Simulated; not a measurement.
Results of a calculation; reference values are marked as such.
Am LXXXI, configuration [Ne] 3s2 3p3.

Level of theory: non-relativistic Kohn-Sham, TPSS, spin-polarised, spherical densities, point nucleus; open shells are filled with parallel spins first (spin-orbit coupling, left out, can overturn this in heavy ions); meta-GGA in the generalised Kohn-Sham scheme; relativity is left out, which matters for an element this heavy (a radial shooting solver on a logarithmic mesh with Libxc functionals).

Energy parts (eV):
part                       energy
total                  -524314.92
kinetic                 524296.86
electron-nucleus      -1082701.31
Hartree                  39300.79
exchange-correlation     -5211.26

Orbitals (lengths in bohr, moments of r in powers of bohr):
| orbital | occ. | eigenvalue (eV) | <r^2> | <1/r> | <r> |
|---|---|---|---|---|---|
| 1s up | 1 | -114844.8 | 0.0003379 | 94.47 | 0.01591 |
| 1s down | 1 | -114830.3 | 0.0003378 | 94.48 | 0.01590 |
| 2s up | 1 | -25821.72 | 0.005049 | 22.71 | 0.06572 |
| 2s down | 1 | -25813.38 | 0.005044 | 22.72 | 0.06569 |
| 2p up | 3 | -25321.28 | 0.003696 | 22.69 | 0.05537 |
| 2p down | 3 | -25306.93 | 0.003695 | 22.69 | 0.05537 |
| 3s up | 1 | -10825.14 | 0.02659 | 9.694 | 0.1530 |
| 3s down | 1 | -10774.57 | 0.02668 | 9.671 | 0.1533 |
| 3p up | 3 | -10630.34 | 0.02381 | 9.643 | 0.1438 |
| 3p down | 0 | -10578.95 | 0.02388 | 9.633 | 0.1440 |
| 3d up | 0 | -10332.84 | 0.01736 | 9.530 | 0.1230 |
| 3d down | 0 | -10293.23 | 0.01733 | 9.545 | 0.1229 |
| 4s up | 0 | -5897.396 | 0.08722 | 5.313 | 0.2786 |
| 4s down | 0 | -5881.357 | 0.08750 | 5.308 | 0.2790 |

The highest occupied level is 3p up at -10630.3 eV. For comparison, the ionisation energy in NIST's Atomic Spectra Database is 11000 eV (theoretical). In exact Kohn-Sham theory the highest level is minus the ionisation energy; the functional's error, spin-orbit coupling or QED terms that a run lacks, the filling of open shells and the uncertainty of a tabulated value can all part the two.

Cost: the run behind this needed 0.09 s of wall time on one thread (processor not recorded).
